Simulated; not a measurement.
Input:
A basis named .json is the Basis Set Exchange file of that set.

Input:
```yaml
crystal:
  periodic: [false, false, false]
  atoms:
    - {symbol: Si, position_ang: [0.02753975, 1.03862246, 0.71309319]}
    - {symbol: H, position_ang: [-0.36034013, 2.35242851, 0.12511369]}
    - {symbol: Si, position_ang: [-0.00151251, -0.91693400, -0.54917638]}
    - {symbol: H, position_ang: [0.92469477, -0.82780926, -1.70569212]}
    - {symbol: H, position_ang: [-1.36482314, -1.21305851, -1.05615390]}
    - {symbol: H, position_ang: [0.43608710, -2.01519925, 0.34189710]}
basis:
  gaussian:
    orbitals: def2-TZVPPD.json
magnetization: {spin_polarized: true, initial_magnetization: 2}
correlation: {method: ccsd_t, electrons: outside_noble_gas}
```

### Question
What final total energy does it print?

### Answer
-580.40429 Eh (CCSD(T)/def2-TZVPPD). The basis has 164 functions.

This is an excited triplet: at this geometry the singlet lies 0.18 eV lower at RI-MP2/CBS(aug-cc-pV(T+d)Z,aug-cc-pV(Q+d)Z)+[CCSD(T)-MP2]/aug-cc-pV(T+d)Z.
